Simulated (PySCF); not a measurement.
In(H)(Cl)2(NH3) (Cl2H4InN), SMILES N.[InH]([Cl])[Cl] (of its parts, which are bonded in the computed structure), neutral, multiplicity 1. Geometry optimised at B3LYP-D3(BJ)/def2-SVP. The structure was generated by enumeration; whether it is a known compound was not checked. The def2 effective core potentials stand for the cores of In; spin–orbit coupling is left out.

All values below come from B3LYP-D3(BJ)/def2-SVP (PySCF 2.14.0).

Harmonic wavenumbers (cm⁻¹): 86, 98, 107, 152, 308, 344, 345, 425, 471, 578, 592, 1152, 1607, 1630, 1825, 3444, 3565, 3586. Rotational constants (GHz): 2.781, 1.441, 1.302; symmetry number 1.

Problem. Work out the zero-point energy and the ideal-gas rigid-rotor harmonic-oscillator thermochemistry at 298.15 K and 1 atm.

Solution. ZPE = ½ Σ hcν = ½ × 20313 cm⁻¹ = 121.50 kJ/mol. H − E(el) = 144.29 kJ/mol. Entropy in J/(mol K): translation 175.06, rotation 119.30, vibration 82.03, total 376.38. G − E(el) = 32.07 kJ/mol. Cp = 107.75 J/(mol K). Modes under 150 cm⁻¹ make the vibrational entropy uncertain.
